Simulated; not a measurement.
Reaction (redistribution): `FBO[SiH2][SiH3]` + `[CH3][Al]([CH3])[CH2]O` → `CBO[SiH2][SiH3]` + `[CH3][Al]([F])[CH2]O`

Program: an electronic-structure code. Geometries: PBE0-D4/def2-TZVP. ΔE: electronic, gas phase. CCSD(T)/CBS adds triple-zeta CCSD(T) − MP2 to the extrapolated MP2 energy (def2 sets, frozen cores). Functionals use def2-TZVPP. B3LYP here is the variant with VWN-RPA as its local correlation; programs differ in this. One conformer a species, not always the lowest.

```csv
level,ΔE (kcal/mol),difference from CCSD(T)/CBS
r2SCAN-D4,-9.9,1.0
PBE0-D4,-9.7,1.2
B3LYP-D4,-10.7,0.2
B2PLYP,-10.6,0.3
r2SCAN,-9.8,1.1
PBE0,-9.5,1.4
CCSD/def2-TZVPP,-10.4,0.5
CCSD(T)/def2-TZVPP,-10.2,0.7
HF/CBS(def2),-10.1,0.8
CCSD/CBS(def2),-11.1,-0.2
CCSD(T)/CBS,-10.9,0
```

Largest T1 diagnostic among the species: 0.013.

CCSD(T)/CBS has its own doubt, a few kJ/mol and more with outer-core shells, so smaller differences from it don't rank the levels.

Wall times of runs on species here: PBE0-D4/def2-TZVP vibrational analysis (2 runs), 4.1 to 4.5 min each. They ran on 4 threads of Arm Neoverse V1 or Intel Xeon Platinum 8259CL. Shared hosts; development build.
